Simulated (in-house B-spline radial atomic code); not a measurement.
## Pu⁴⁺: [Rn] 5f4

Level of theory: Dirac-Kohn-Sham PBE, spherical fractional occupations, Fermi nucleus of rms radius 5.8948 fm; calculated with a B-spline radial code for spherical atoms.

Screening seen three ways: the hydrogenic charge with the same mean radius, Z_r = [3n² - l(l+1)]/(2<r>), the one with the same energy, Z_e = n√(-2ε), and Slater's rules. Values are occupation-weighted means over j. An effective charge above Z reflects the relativistic contraction of the inner shells.

| shell | electrons | ε (eV) | <r> (bohr) | Z_r | Z_e | Slater |
| --- | --- | --- | --- | --- | --- | --- |
| 1s | 2 | -121910 | 0.01323 | 113.38 | 94.66 | 93.70 |
| 2s | 2 | -22992 | 0.0547 | 109.69 | 82.22 | 89.85 |
| 2p | 6 | -19375 | 0.05113 | 97.78 | 75.47 | 89.85 |
| 3s | 2 | -5876.4 | 0.1425 | 94.72 | 62.35 | 82.75 |
| 3p | 6 | -4858.5 | 0.1462 | 85.49 | 56.69 | 82.75 |
| 3d | 10 | -3835.1 | 0.1347 | 77.98 | 50.37 | 72.85 |
| 4s | 2 | -1547.6 | 0.3092 | 77.63 | 42.66 | 66.25 |
| 4p | 6 | -1209.7 | 0.3316 | 69.36 | 37.72 | 66.25 |
| 4d | 10 | -831.28 | 0.3463 | 60.63 | 31.27 | 54.85 |
| 4f | 14 | -458.89 | 0.3409 | 52.80 | 23.23 | 43.45 |
| 5s | 2 | -379.29 | 0.6398 | 58.61 | 26.40 | 36.35 |
| 5p | 6 | -271.91 | 0.7157 | 51.00 | 22.35 | 36.35 |
| 5d | 10 | -149.02 | 0.8399 | 41.07 | 16.55 | 22.85 |
| 6s | 2 | -89.094 | 1.382 | 39.07 | 15.35 | 12.85 |
| 6p | 6 | -61.706 | 1.652 | 32.07 | 12.78 | 12.85 |
| 5f | 4 | -42.818 | 1.231 | 25.58 | 8.87 | 14.95 |

The least bound orbital is 5f7/2 at -42.29 eV, while the most diffuse is 6p3/2 (<r> = 1.719 bohr against 1.242 bohr): energy order and size order differ.

Spin-orbit splittings of the orbital energies (j = l + 1/2 above j = l - 1/2 when positive): 2p 4261 eV, 3p 987.2 eV, 3d 197.9 eV, 4p 260.2 eV, 4d 47.55 eV, 4f 12.63 eV, 5p 63.37 eV, 5d 9.508 eV, 6p 11.42 eV, 5f 1.24 eV.

For the 1s electron the small component carries 13.4 % of the norm, the zero-frequency Breit interaction raises the level by 551.4 eV, self-energy by 382.6 eV, and vacuum polarisation lowers it by 98.43 eV.

The calculation behind this took 2.9 s on one thread (processor not recorded).
